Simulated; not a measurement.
Task: Lr LXXXIV, configuration [Ar] 3d2. Method: non-relativistic Kohn-Sham, LDA (Slater exchange, Perdew-Wang correlation), spin-unpolarised, spherical densities, point nucleus; relativity is left out, which matters for an element this heavy; computed with a radial shooting solver on a logarithmic mesh with Libxc functionals. Some entries of the table are withheld. Estimate them.

| orbital | occ. | eigenvalue (eV) | <1/r> (bohr^-1) |
|---|---|---|---|
| 1s | 2 | (1) | 102.4 |
| 2s | 2 | (2) | (3) |
| 2p | 6 | -29001.70 | 24.61 |
| 3s | 2 | -12071.00 | 10.38 |
| 3p | 6 | -11832.53 | (4) |
| 3d | 2 | -11444.00 | (5) |

Result: 
(1) 1s eigenvalue (eV): -134225.0
(2) 2s eigenvalue (eV): -29575.08
(3) 2s <1/r> (bohr^-1): 24.60
(4) 3p <1/r> (bohr^-1): 10.34
(5) 3d <1/r> (bohr^-1): 10.25

The run behind this needed 0.05 s of wall time on one thread (processor not recorded).
